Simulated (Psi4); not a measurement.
Torsional profile of C7H13F3, SMILES CC(C)(C)CCC(F)(F)F. Scanned: dihedral C2–C5–C6–C7; all other coordinates were relaxed at GFN2-xTB. Points at φ and −φ are mirror images.

Geometry of the scan point at 20° (Å):
```
23

C      1.8451    -0.0999     1.4182
C      1.0559    -0.1188     0.0993
C      1.2859    -1.4766    -0.5643
C      1.5905     1.0101    -0.7868
C     -0.4145     0.1356     0.4952
C     -1.5950     0.1026    -0.5047
C     -1.5182    -0.5939    -1.8476
F     -2.7026    -0.4343    -2.4807
F     -0.6017    -0.1159    -2.6956
F     -1.3332    -1.9197    -1.7738
H      2.9100    -0.1854     1.2180
H      1.5513    -0.9304     2.0562
H      1.6763     0.8272     1.9617
H      1.0235    -1.4670    -1.6160
H      2.3401    -1.7371    -0.5000
H      0.7138    -2.2562    -0.0670
H      2.6395     0.8369    -1.0147
H      1.0518     1.0768    -1.7256
H      1.5075     1.9663    -0.2738
H     -0.6420    -0.6080     1.2650
H     -0.4568     1.1116     0.9799
H     -2.4619    -0.3373    -0.0087
H     -1.8601     1.1313    -0.7707
```

Method: PBE-D3(BJ)/def2-SVP // GFN2-xTB (Psi4).

Scanned values (°): -160, -140, -120, -100, -80, -60, -40, -20, 0, 20, 40, 60, 80, 100, 120, 140, 160, 180.

Question: Locate the minima and the barriers on this grid.

Answer: Lower than their neighbours: -60° (8.2 kJ/mol), 60° (8.2 kJ/mol), 180° (0.0 kJ/mol). Higher than their neighbours: -80° (9.1 kJ/mol), 0° (42.9 kJ/mol), 80° (9.1 kJ/mol). The whole profile spans 42.9 kJ/mol.
